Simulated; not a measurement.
Neutral flerovium, 114 electrons, occupied as [Rn] 5f14 6d10 7s1.5 7p2 7d0.5 (fractional occupations, a model configuration). All-electron calculation, scalar-relativistic Kohn-Sham, PBE, spin-unpolarised, spherical densities, finite nucleus; Fermi nuclear charge, rms radius 6.1 fm (estimated from 0.836 A^(1/3) + 0.57 fm). Program: a radial shooting solver on a logarithmic mesh with Libxc functionals.

Radial electron density D(r) = 4 pi r^2 rho(r):

```
   r/bohr * D(r) (the largest magnitude, 233, reaches the edge; | marks zero)
0.0006361 |           *
0.0009117 |                *
 0.001317 |                      *
 0.001888 |                             *
 0.002728 |                                    *
 0.003941 |                                         *
 0.005649 |                                          *
 0.008162 |                                      *
  0.01179 |                                   *
   0.0169 |                                        *
  0.02442 |                                                     *
  0.03501 |                                                      *
  0.05058 |                                            *
  0.07308 |                                                    *
   0.1047 |                                                    *
   0.1513 |                                      *
   0.2187 |                                           *
   0.3134 |                       *
   0.4528 |                  *
   0.6491 |             *
   0.9378 |      *
    1.355 |   *
    1.942 |*
    2.806 *
    4.022 *
    5.811 *
    8.396 *
    12.03 *
    17.39 *
    25.12 *
```

D(r) has 6 maxima, at r = 0.00493, 0.0301, 0.0885, 0.207, 0.475, 12.2 bohr, and minima at 0.0118, 0.0535, 0.150, 0.392, 8.81 bohr, inside which lie 1.77, 10.43, 30.25, 62.86, 113.61 electrons.

Run time: the calculation behind this took 0.24 s of wall time on one thread of Arm Neoverse V2. The host was shared with other jobs, which can slow a run.
